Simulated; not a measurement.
Results of a calculation; reference values are marked as such.
Species: Lv. Configuration: [Rn] 5f14 6d10 7s2 7p4 (a chosen configuration; the ground configuration is not known). Code: a radial shooting solver on a logarithmic mesh with Libxc functionals. Model: Dirac Kohn-Sham, LDA (Slater exchange, Perdew-Zunger correlation), spin-unpolarised, spherical densities, point nucleus; open shells fill j = l - 1/2 first.

Spin-orbit splittings of the eigenvalues, e(l+1/2) - e(l-1/2), with zeta = 2 splitting/(2l+1) and mean radii in bohr:

shell,occ.,splitting (eV),zeta (eV),<r> j=l-1/2,<r> j=l+1/2
2p,6,13430,8956,0.02854,0.04282
3p,6,3274,2183,0.09173,0.1172
3d,10,525.8,210.3,0.09968,0.1064
4p,6,944.6,629.7,0.2093,0.2555
4d,10,144.2,57.69,0.2464,0.2582
4f,14,42.95,12.27,0.2370,0.2424
5p,6,278.8,185.9,0.4261,0.5149
5d,10,37.85,15.14,0.5399,0.5651
5f,14,8.529,2.437,0.6352,0.6501
6p,6,63.74,42.49,0.8884,1.109
6d,10,5.568,2.227,1.365,1.461
7p,4,6.210,4.140,2.366,3.439

Timing: the run behind this took 0.32 s of wall time on one thread (processor not recorded).
